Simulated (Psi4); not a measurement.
C2H6AlNO2, singlet, at a GFN2-xTB geometry (such geometries of metal compounds can be far from the true shape), atoms displaced at random by about 0.03 Å a coordinate; HF/STO-3G, gradient (Psi4 1.11).

Input for Psi4:
```
memory 2 GB

molecule {
0 1
  Al   -0.13639756    0.30365609   -1.15176505
  H    -1.24850471   -0.69025019   -1.31261171
  O     1.27585227   -0.11613117   -1.78073466
  H     2.10477506   -0.37927115   -2.18566831
  O    -0.73079281    1.85966185   -0.96295192
  H    -1.02004574    2.72210410   -0.92057014
  C    -0.41185406   -1.62007185    2.82473996
  C    -0.02165099   -0.75113037    1.67125589
  N     0.22032041   -0.10912066    0.82761548
  H    -0.85454523   -1.01933106    3.63032168
  H     0.50956184   -2.16080075    3.14084909
  H    -1.10621570   -2.39261425    2.44643255
symmetry c1
no_reorient
no_com
}

set basis sto-3g

gradient('scf')
print_variables()
```

It wrote (shortened):

```
gradient() will perform analytic gradient computation.

   => Loading Basis Set <=

    Name: STO-3G
    Role: ORBITAL
    Keyword: BASIS

         ---------------------------------------------------------
                                   SCF
               by Justin Turney, Rob Parrish, Andy Simmonett
                          and Daniel G. A. Smith
                              RHF Reference
         ---------------------------------------------------------

  ==> Geometry <==

    Molecular point group: c1
    Full point group: C1

    Geometry (in Angstrom), charge = 0, multiplicity = 1:

       Center              X                  Y                   Z               Mass
    ------------   -----------------  -----------------  -----------------  -----------------
         AL          -0.136397560000     0.303656090000    -1.151765050000    26.981538530000
         H           -1.248504710000    -0.690250190000    -1.312611710000     1.007825032230
         O            1.275852270000    -0.116131170000    -1.780734660000    15.994914619570
         H            2.104775060000    -0.379271150000    -2.185668310000     1.007825032230
         O           -0.730792810000     1.859661850000    -0.962951920000    15.994914619570
         H           -1.020045740000     2.722104100000    -0.920570140000     1.007825032230
         C           -0.411854060000    -1.620071850000     2.824739960000    12.000000000000
         C           -0.021650990000    -0.751130370000     1.671255890000    12.000000000000
         N            0.220320410000    -0.109120660000     0.827615480000    14.003074004430
         H           -0.854545230000    -1.019331060000     3.630321680000     1.007825032230
         H            0.509561840000    -2.160800750000     3.140849090000     1.007825032230
         H           -1.106215700000    -2.392614250000     2.446432550000     1.007825032230

  Running in c1 symmetry.

  Rotational constants: A =      0.17905  B =      0.04696  C =      0.03948 [cm^-1]
  Rotational constants: A =   5367.69690  B =   1407.95830  C =   1183.55630 [MHz]
  Nuclear repulsion =  271.217856059132259

  Charge       = 0
  Multiplicity = 1
  Electrons    = 54
  Nalpha       = 27
  Nbeta        = 27

  ==> Algorithm <==

  SCF Algorithm Type is DF.
  DIIS enabled.
  MOM disabled.
  Fractional occupation disabled.
  Guess Type is SAD.
  Energy threshold   = 1.00e-08
  Density threshold  = 1.00e-08
  Integral threshold = 1.00e-12

  ==> Primary Basis <==

  Basis Set: STO-3G
    Blend: STO-3G
    Number of shells: 26
    Number of basis functions: 40
    Number of Cartesian functions: 40
    Spherical Harmonics?: true
    Max angular momentum: 1

   => Loading Basis Set <=

    Name: (STO-3G AUX)
    Role: JKFIT
    Keyword: DF_BASIS_SCF

  ==> Integral Setup <==

  SCF_SUBTYPE=INCORE selected. In-core MEM_DF algorithm will be used.
  Using in-core AOs.

  ==> MemDFJK: Density-Fitted J/K Matrices <==

    J tasked:                   Yes
    K tasked:                   Yes
    wK tasked:                   No
    Algorithm:                 Core
    Schwarz Cutoff:           1E-12
    Mask sparsity (%):       3.6250
    Fitting Condition:        1E-10

   => Auxiliary Basis Set <=

  Basis Set: (STO-3G AUX)
    Blend: DEF2-UNIVERSAL-JKFIT
    Number of shells: 199
    Number of basis functions: 617
    Number of Cartesian functions: 732
    Spherical Harmonics?: true
    Max angular momentum: 4

  Minimum eigenvalue in the overlap matrix is 1.2002928569E-01.
  Reciprocal condition number of the overlap matrix is 5.2426592208E-02.
    Using symmetric orthogonalization.

  ==> Pre-Iterations <==

  SCF Guess: Superposition of Atomic Densities via on-the-fly atomic UHF (no occupation information).

   -------------------------
    Irrep   Nso     Nmo
   -------------------------
     A         40      40
   -------------------------
    Total      40      40
   -------------------------

  ==> Iterations <==

[...]
  @DF-RHF Final Energy:  -518.71375058459932
    Total Energy =                       -518.7137505845993246
[...]
 Dipole Z            :          0.9106507            1.2200040            2.1306547
 Magnitude           :                                                    2.3709746

 ------------------------------------------------------------------------------------

         ------------------------------------------------------------
                                   SCF GRAD
                          Rob Parrish, Justin Turney,
                       Andy Simmonett, and Alex Sokolov
         ------------------------------------------------------------

  ==> Geometry <==

    Molecular point group: c1
    Full point group: C1

    Geometry (in Angstrom), charge = 0, multiplicity = 1:

       Center              X                  Y                   Z               Mass
    ------------   -----------------  -----------------  -----------------  -----------------
         AL          -0.136397560000     0.303656090000    -1.151765050000    26.981538530000
         H           -1.248504710000    -0.690250190000    -1.312611710000     1.007825032230
         O            1.275852270000    -0.116131170000    -1.780734660000    15.994914619570
         H            2.104775060000    -0.379271150000    -2.185668310000     1.007825032230
         O           -0.730792810000     1.859661850000    -0.962951920000    15.994914619570
         H           -1.020045740000     2.722104100000    -0.920570140000     1.007825032230
         C           -0.411854060000    -1.620071850000     2.824739960000    12.000000000000
         C           -0.021650990000    -0.751130370000     1.671255890000    12.000000000000
         N            0.220320410000    -0.109120660000     0.827615480000    14.003074004430
         H           -0.854545230000    -1.019331060000     3.630321680000     1.007825032230
         H            0.509561840000    -2.160800750000     3.140849090000     1.007825032230
         H           -1.106215700000    -2.392614250000     2.446432550000     1.007825032230

  Nuclear repulsion =  271.217856059132259

  ==> Basis Set <==

  Basis Set: STO-3G
    Blend: STO-3G
    Number of shells: 26
    Number of basis functions: 40
    Number of Cartesian functions: 40
    Spherical Harmonics?: true
    Max angular momentum: 1

  ==> DFJKGrad: Density-Fitted SCF Gradients <==

    Gradient:                    1
    J tasked:                  Yes
    K tasked:                  Yes
    wK tasked:                  No
    Integrals threads:           1
    Schwarz Cutoff:          1E-12
    Fitting Condition:       1E-10

   => Auxiliary Basis Set <=

  Basis Set: (STO-3G AUX)
    Blend: DEF2-UNIVERSAL-JKFIT
    Number of shells: 199
    Number of basis functions: 617
    Number of Cartesian functions: 732
    Spherical Harmonics?: true
    Max angular momentum: 4

  -Total Gradient:
     Atom            X                  Y                   Z
    ------   -----------------  -----------------  -----------------
       1        0.031362537745    -0.044336853122     0.005249039854
       2       -0.010997042768    -0.006232921689    -0.001345105288
       3        0.004030581714    -0.007716338168    -0.004675244555
       4        0.005417989219    -0.004374615930    -0.001209013504
       5       -0.048318313198     0.128378497659     0.006726282656
       6        0.017427089380    -0.070841828118     0.001478749157
       7       -0.018625798506     0.021417260857     0.009626336746
       8        0.063118186275     0.146540198912    -0.210280200932
       9       -0.054511838351    -0.142166230482     0.199403879563
      10       -0.004541930781     0.006766111143     0.005872364683
      11        0.018124165104    -0.013720111559    -0.003489799296
      12       -0.002485625835    -0.013713169504    -0.007357289084

  Variable Map:
  ----------------------------------------------------------------------------
[...]
  Array Variable Map:
  ----------------------------------------------------------------------------
[...]
[...]
```
